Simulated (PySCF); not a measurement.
CH7GaO, neutral, multiplicity 1. Atoms are numbered in the order given.

```xyz
10

Ga     0.4567     0.1237     0.0000
H      1.1959    -0.2500     1.3528
H      1.1959    -0.2500    -1.3528
C     -0.9266     1.5308     0.0000
H     -1.5683     1.4709    -0.8937
H     -1.5683     1.4709     0.8937
H     -0.4542     2.5279     0.0000
O     -0.7853    -1.6915     0.0000
H     -0.5590    -2.2295    -0.7710
H     -0.5590    -2.2295     0.7710
```
Charge 0, spin multiplicity 1.

Geometry: ωB97X-D3(BJ)/def2-SVP.

Calculation: PBE/def2-TZVPD in PySCF.

Mulliken values depend strongly on the basis, most of all with diffuse functions as here. ESP charges are fitted to the potential on shells at 1.4 to 2.0 van der Waals radii. Atomic charges (e):

```tsv
atom	IAO	meta-Löwdin	ESP fit	Mulliken
Ga1	0.42	0.22	0.59	0.38
H2	-0.16	-0.10	-0.28	-0.19
H3	-0.16	-0.10	-0.28	-0.19
C4	-0.73	-0.57	-0.39	-0.71
H5	0.15	0.12	0.07	0.18
H6	0.15	0.12	0.07	0.18
H7	0.15	0.13	0.07	0.21
O8	-0.58	-0.54	-0.58	-0.54
H9	0.39	0.37	0.37	0.34
H10	0.39	0.37	0.37	0.34
```
